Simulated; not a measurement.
All-electron atom: Bk in [Xe] 4f14 5d10 5f10 6s1 6p6 7s2 (not the ground configuration).

Calculated with a radial shooting solver on a logarithmic mesh with Libxc functionals: scalar-relativistic Kohn-Sham, r2SCAN, spin-unpolarised, spherical densities, finite nucleus; meta-GGA in the generalised Kohn-Sham scheme; Fermi nuclear charge, rms radius 5.82 fm (estimated from 0.836 A^(1/3) + 0.57 fm).

Energy parts (eV):
part                       energy
total                  -872124.35
kinetic                1048892.61
electron-nucleus      -2229186.84
Hartree                 322320.81
exchange-correlation    -14150.92

Orbitals (lengths in bohr, moments of r in powers of bohr; r(90%) holds 90 % of the orbital's charge):
orbital  occ.  eigenvalue (eV)   <1/r>  r(90%)       <r^4>
1s          2        -132202.1   135.3  0.0235   1.472e-07
2s          2        -25271.25   31.95  0.0828  0.00001960
2p          6        -20587.79   25.86  0.0819  0.00001889
3s          2        -6503.009   11.73   0.201   0.0006881
3p          6        -5214.951   10.03   0.212   0.0008569
3d         10        -4182.859   9.234   0.200   0.0006682
4s          2        -1715.121   5.128   0.420     0.01350
4p          6        -1293.996   4.454   0.459     0.01923
4d         10        -899.0548   4.018   0.486     0.02385
4f         14        -492.7197   3.676   0.495     0.02534
5s          2        -389.0143   2.340   0.850      0.2312
5p          6        -256.3056   2.005   0.967      0.3857
5d         10        -123.3328   1.680    1.15      0.7629
6s          1         -55.5432  0.9896    1.91       5.812
6p          6         -24.7211  0.7656    2.45       15.92
7s          2          -4.0610  0.3093    5.94       532.1
5f         10          -3.4256   1.088    2.06       11.21
6d          0          -0.8256  0.3774    5.77       482.6
7p          0          -0.6315  0.2215    8.01        1864

The highest occupied level is 5f at -3.426 eV. The density falls to 0.001 e/bohr^3 at r = 5.16 bohr. The electron density at the nucleus is 1.054e+07 e/bohr^3 (large components only).

Timing: the run behind this needed 0.23 s (wall time) on one thread (processor not recorded).
